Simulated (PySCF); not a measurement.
WCpBr(CO)3, C8H5BrO3W (singlet state).
Cartesian coordinates in Å at the PBE0-D3(BJ)/def2-SVP level; atoms count from 1:
```
atom  x, y, z in Å
W1     0.106    0.060   -0.610
C2    -0.876    0.575    1.406
C3     0.480    0.997    1.539
C4     1.297   -0.159    1.474
C5     0.472   -1.300    1.289
C6    -0.882   -0.850    1.255
H7    -1.753    1.218    1.467
H8     0.830    2.019    1.680
H9     2.385   -0.165    1.493
H10    0.815   -2.330    1.211
H11   -1.764   -1.484    1.182
Br12   2.579    0.073   -1.541
C13    0.227    1.792   -1.631
O14    0.287    2.808   -2.156
C15   -1.714    0.196   -1.413
O16   -2.767    0.269   -1.867
C17    0.115   -1.414   -1.980
O18    0.107   -2.288   -2.720
```

The closed-shell ground state was solved at several levels (PySCF, density fitting, gas phase). Atoms past krypton carry effective core potentials; spin–orbit coupling is left out.

| level | basis functions | total energy (Eh) | HOMO (eV) | LUMO (eV) | gap (eV) | dipole (D) |
| --- | --- | --- | --- | --- | --- | --- |
| KT2/pcSseg-1 (def2-TZVP on W) | 293 | -3193.5889 | -5.49 | -3.19 | 2.30 | 5.41 |
| PBE0/pcSseg-1 (def2-TZVP on W) | 293 | -3173.6980 | -6.44 | -2.36 | 4.08 | 5.51 |

Task: What might B3LYP/def2-SVPD (345 basis functions) give for the same quantities?

Result: Total energy -3174.2656 Eh, HOMO -6.34 eV, LUMO -2.68 eV, gap 3.66 eV, dipole 5.65 D.

Task: Over all these levels, which gives the widest orbital gap and which the narrowest?

Result: PBE0/pcSseg-1 (def2-TZVP on W) (global hybrid, 25 % exact exchange) has the widest, 4.08 eV, and KT2/pcSseg-1 (def2-TZVP on W) (GGA) the narrowest, 2.30 eV. The two share the basis. From the narrowest to the widest the HOMO moves by -0.95 eV and the LUMO by +0.83 eV.

Task: How far do the dipole and the HOMO energy spread over the levels?

Result: The dipole runs from 5.41 to 5.65 D (mean 5.53 D) and the HOMO from -6.44 to -5.49 eV.

Wall times with 18 atoms in the input: KT2/pcSseg-1 W:def2-TZVP NMR shielding, 53 s; PBE0/pcSseg-1 W:def2-TZVP NMR shielding, 60 s; TDDFT B3LYP/def2-SVPD, 87 s. They ran on 2 threads of Intel Xeon 6975P-C. This isn't a like-for-like benchmark. The hosts were shared with other jobs, which can slow a run.
